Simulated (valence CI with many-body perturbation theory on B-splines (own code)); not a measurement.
## Md69+: fill in the table

Method: relativistic CI+MBPT: four valence electrons over a frozen Dirac-Fock core [Ar] 3d10, a basis of 11 s, 11 p, 9 d, 7 f, 5 g, 2 h, 1 i functions for each j, with the one-electron correlation potential Σ1 (screened to all orders), the two-electron term Σ2, the three-electron term Σ3, Breit, model QED; selected single and double excitations, second order for the rest (own B-spline code, finite nucleus).

The last digits are not significant, and no measured levels were compared; by estimate large intervals hold to a few tenths of a per cent, small ones and those within an open d or f shell to about a per cent.

| Level | E (× 10³ cm⁻¹) |
| --- | --- |
| (4s^2 4p1/2^2) J=0 | 0.00 |
| (4s^2 4p1/2 4p3/2) J=1 | 4165.7 |
| (4s^2 4p1/2 4p3/2) J=2 | ? |
| (4s 4p1/2^2 4p3/2) J=2 | 5583.4 |
| (4s 4p1/2^2 4p3/2) J=1 | 5760.0 |
| (4s^2 4p1/2 4d3/2) J=2 | ? |
| (4s^2 4p1/2 4d3/2) J=1 | 6442.4 |
| (4s^2 4p1/2 4d5/2) J=2 | ? |
| (4s^2 4p1/2 4d5/2) J=3 | 7160.7 |
| (4s 4p1/2^2 4d3/2) J=1 | 7630.2 |
| (4s 4p1/2^2 4d3/2) J=2 | 7682.3 |
| (4s^2 4p3/2^2) J=2 | ? |
| (4s^2 4p3/2^2) J=0 | 8538.9 |
| (4s 4p1/2^2 4d5/2) J=3 | 8545.4 |
| (4s 4p1/2^2 4d5/2) J=2 | 8647.5 |
| (4s^2 4p1/2 4f5/2) J=3 | 9306.7 |
| (4s^2 4p1/2 4f5/2) J=2 | 9390.2 |
| (4s^2 4p1/2 4f7/2) J=3 | ? |
| (4s^2 4p1/2 4f7/2) J=4 | ? |
| (4s 4p1/2 4p3/2^2) J=2 [a] | 9683.8 |

Levels are named by their leading jj configuration (3d3/2^4 stands for four electrons in 3d with j = 3/2), which in mixed levels can hold well under half, so a name can repeat and another be missing. Letters in brackets count levels of one name in rising energy.

Question: The levels stand in rising order. What does the calculation give for the missing energies?

Answer: (4s^2 4p1/2 4p3/2) J=2 4216.8; (4s^2 4p1/2 4d3/2) J=2 6196.5; (4s^2 4p1/2 4d5/2) J=2 7145.3; (4s^2 4p3/2^2) J=2 8423.7; (4s^2 4p1/2 4f7/2) J=3 9615.7; (4s^2 4p1/2 4f7/2) J=4 9620.0.

Timing: the calculation behind this took 2.5 min (wall time) on one thread of Intel Xeon 6975P-C (Granite Rapids). The host was shared, so the time is rough.
